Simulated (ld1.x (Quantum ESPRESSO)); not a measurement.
**PBEsol TM semilocal dataset for Ho, non-relativistic all-electron reference.**

ld1.x (Quantum ESPRESSO) 7.5 was run on this input:

```
&input
   title='Ho', zed=67., rel=0, dft='PBESOL', iswitch=3,
   config='[Xe] 4f10 5d1 6s1 6p0',
   nld=3, rlderiv=2.50, eminld=-6.0, emaxld=5.0, deld=0.02
 /
 &inputp
   pseudotype=1, tm=.true., lloc=0,
   nlcc=.true., rcore=0.85,
   file_pseudopw='Ho.pp', file_wfcaegen='ae.wfc', file_wfcncgen='nc.wfc'
 /
3
5P  2  1   6.00   0.00  1.55  1.55  0.0
5D  3  2   1.00   0.00  2.30  2.30  0.0
5S  1  0   2.00   0.00  1.90  1.90  0.0
 &test
   configts(1)='5s2 5p6 5d1 6s1 6p0'
 /
```

Command:

```bash
ld1.x < Ho.in > Ho.out
```

Resulting log (shortened: banner, matrices, multipoles, cross overlaps and the repeated all-electron block are left out):

```
Program LD1 v.7.5
     --------------------------- All-electron run ----------------------------

     Ho

     atomic number is 67.00
     dft =PBESOL   lsd =0 sic =0 latt =0  beta=0.20 tr2=1.0E-14
     Exchange-correlation= PBESOL
                           (   1   4  10   8   0   0   0)
     mesh =1265 r(mesh) =  99.01857 a.u. xmin = -7.00 dx = 0.01250
     1 Ry =  13.60569312 eV

     n l     nl                  e(Ry)          e(Ha)          e(eV)
     1 0     1S 1( 2.00)     -3806.8890     -1903.4445    -51795.3634
     2 0     2S 1( 2.00)      -612.7541      -306.3771     -8336.9448
     2 1     2P 1( 6.00)      -584.5079      -292.2539     -7952.6346
     3 0     3S 1( 2.00)      -136.7517       -68.3759     -1860.6019
     3 1     3P 1( 6.00)      -124.0067       -62.0033     -1687.1970
     4 0     4S 1( 2.00)       -27.0821       -13.5411      -368.4709
     4 1     4P 1( 6.00)       -21.9965       -10.9982      -299.2775
     3 2     3D 1(10.00)      -100.2363       -50.1182     -1363.7845
     5 0     5S 1( 2.00)        -3.8974        -1.9487       -53.0269
     5 1     5P 1( 6.00)        -2.5259        -1.2629       -34.3664
     4 2     4D 1(10.00)       -12.8638        -6.4319      -175.0207
     4 3     4F 1(10.00)        -1.5112        -0.7556       -20.5609
     5 2     5D 1( 1.00)        -0.6556        -0.3278        -8.9199
     6 0     6S 1( 1.00)        -0.6565        -0.3282        -8.9315
     6 1     6P 1( 0.00)        -0.4273        -0.2137        -5.8143

     final scf error:  5.5E-15 reached in  27 iterations

     Etot =  -24129.027608 Ry,  -12064.513804 Ha, -328292.144990 eV

     Ekin =   24121.418097 Ry,   12060.709048 Ha,  328188.612318 eV
     Encl =  -57311.234115 Ry,  -28655.617058 Ha, -779759.063871 eV
     Eh   =    9570.358839 Ry,    4785.179420 Ha,  130211.365443 eV
     Exc  =    -509.570429 Ry,    -254.785214 Ha,   -6933.058881 eV

     normalization and overlap integrals

     s(1S/1S) =  1.000000  <r> =   0.0226  <r2> =    0.0007  r(max) =   0.0149
     s(2S/2S) =  1.000000  <r> =   0.0961  <r2> =    0.0108  r(max) =   0.0817
     s(2P/2P) =  1.000000  <r> =   0.0814  <r2> =    0.0080  r(max) =   0.0636
     s(3S/3S) =  1.000000  <r> =   0.2468  <r2> =    0.0694  r(max) =   0.2277
     s(3P/3P) =  1.000000  <r> =   0.2366  <r2> =    0.0647  r(max) =   0.2139
     s(4S/4S) =  1.000000  <r> =   0.5552  <r2> =    0.3476  r(max) =   0.5196
     s(4P/4P) =  1.000000  <r> =   0.5667  <r2> =    0.3651  r(max) =   0.5196
     s(3D/3D) =  1.000000  <r> =   0.2091  <r2> =    0.0512  r(max) =   0.1708
     s(5S/5S) =  1.000000  <r> =   1.3562  <r2> =    2.0692  r(max) =   1.2157
     s(5P/5P) =  1.000000  <r> =   1.5258  <r2> =    2.6447  r(max) =   1.3268
     s(4D/4D) =  1.000000  <r> =   0.5958  <r2> =    0.4116  r(max) =   0.5261
     s(4F/4F) =  1.000000  <r> =   0.7602  <r2> =    0.7491  r(max) =   0.5068
     s(5D/5D) =  1.000000  <r> =   2.4277  <r2> =    7.0552  r(max) =   1.8136
     s(6S/6S) =  1.000000  <r> =   3.7523  <r2> =   15.8084  r(max) =   3.3046
     s(6P/6P) =  1.000000  <r> =   4.6134  <r2> =   23.9617  r(max) =   4.0362

     ------------------------ End of All-electron run ------------------------

     --------------------- Generating NC pseudopotential ---------------------

      Generating local pot.: lloc=0, matching radius rcloc =   1.9000

      Computing core charge for nlcc:

       r > 0.86 : true rho core
       r < 0.86 : rho core = a sin(br)/r    a=  45.42  b=   3.05

      Integrated core pseudo-charge :  19.41

      Wfc   5P  rcut= 1.561  Using Troullier-Martins method

      Wfc   5D  rcut= 2.329  Using Troullier-Martins method

     ------------------- End of pseudopotential generation -------------------

     Computing logarithmic derivative in   2.49447
     Computing logarithmic derivative in   2.49447
     Computing the partial wave expansion
       no projector for channel:   0
     R is outside the sphere for l=    1 j= 0.00
     R is outside the sphere for l=    2 j= 0.00

     ---------------------- Testing the pseudopotential ----------------------

     Ho

     atomic number is 67.00   valence charge is 11.00
     dft =PBESOL   lsd =0 sic =0 latt =0  beta=0.20 tr2=1.0E-14
     mesh =1265 r(mesh) =  99.01857 xmin = -7.00 dx = 0.01250

     n l     nl             e AE (Ry)        e PS (Ry)    De AE-PS (Ry)
     1 0     5S   1( 2.00)       -3.89740       -3.89740        0.00000
     2 1     5P   1( 6.00)       -2.52588       -2.52588        0.00000
     3 2     5D   1( 1.00)       -0.65560       -0.65560        0.00000
     2 0     6S   1( 1.00)       -0.65645       -0.69557        0.03912  !
     3 1     6P   1( 0.00)       -0.42734       -0.42862        0.00127

     eps = 8.7E-15  iter = 20

     Etot =  -24129.027608 Ry,  -12064.513804 Ha, -328292.144990 eV
     Etotps =  -120.223273 Ry,     -60.111637 Ha,   -1635.720965 eV

     Ekin =      20.362320 Ry,      10.181160 Ha,     277.043480 eV
     Encl =    -134.135222 Ry,     -67.067611 Ha,   -1825.002666 eV
     Ehrt =      52.344521 Ry,      26.172260 Ha,     712.183485 eV
     Ecxc =     -58.302732 Ry,     -29.151366 Ha,    -793.249082 eV
     (Ecc =     -45.315085 Ry,     -22.657543 Ha,    -616.543140 eV)
     Epseu=      -0.492160 Ry,      -0.246080 Ha,      -6.696181 eV

     ---------------------- End of pseudopotential test ----------------------
```

The potential misses its own reference levels by up to 0.5 eV. ld1.x takes every shell without a wave as core, so the model core holds the 6s electrons as well and exchange and correlation see them twice. This cancels in the reference configuration, but the file is broken for other ones, and its errors say nothing about a proper core correction.

Generation and configuration tests took about 2.7 s on one core of a shared server CPU.
